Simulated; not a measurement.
The rutherfordium anion Rf- inside a hard spherical wall (all orbitals vanish at R), configuration held at [Rn] 5f14 6d3 7s2 and not refilled when levels cross. Calculated with a radial shooting solver on a logarithmic mesh with Libxc functionals: scalar-relativistic Kohn-Sham, PBE, spin-polarised, spherical densities, finite nucleus; open shells are filled with parallel spins first (spin-orbit coupling, left out, can overturn this in heavy ions); Fermi nuclear charge, rms radius 5.95 fm (estimated from 0.836 A^(1/3) + 0.57 fm). Eigenvalues in eV for spin up, with the zero of energy where the potential of the charges vanishes at infinity; a dash marks a level that is unbound or too diffuse for the functional's potential to be trusted. A positive occupied level is held by the wall or, in an anion where self-interaction has pushed it up, behind a barrier. The pressure on the wall is -dE/dV.

| R (bohr) | E (hartree) | kinetic (hartree) | e(6p) | e(5f) | e(7s) | e(7p, empty) | e(6d) | e(7d, empty) | pressure (GPa) |
|---|---|---|---|---|---|---|---|---|---|
| 20 | -38460.9062 | 48102.500 | -28.830 | -12.653 | -1.991 | - | 1.770 | - | 0.00395 |
| 15 | -38460.9021 | 48102.488 | -28.249 | -12.066 | -1.524 | 2.130 | 2.256 | 3.605 | 0.0120 |
| 8 | -38460.8579 | 48102.622 | -25.972 | -9.735 | 0.042 | 4.542 | 4.140 | 10.332 | 1.01 |
| 7 | -38460.8160 | 48102.790 | -24.807 | -8.533 | 0.905 | 5.963 | 5.142 | 13.571 | 2.91 |
| 5 | -38460.4753 | 48104.053 | -19.818 | -3.260 | 5.838 | 14.105 | 9.998 | 29.094 | 36.2 |
| 2.5 | -38451.3590 | 48139.413 | 13.335 | 32.943 | 80.177 | 119.89 | 55.719 | 172.08 | 6580 |
| 2 | -38434.2874 | 48203.082 | 52.958 | 68.742 | 180.65 | 244.46 | 110.92 | 319.55 | 35500 |
| 1.5 | -38364.4974 | 48444.573 | 188.00 | 162.40 | 487.58 | 601.22 | 286.40 | 715.36 | 292000 |

Timing: 8 timed runs behind this needed 0.31 to 0.67 s of wall time each (median 0.36 s), on one thread (processor not recorded).
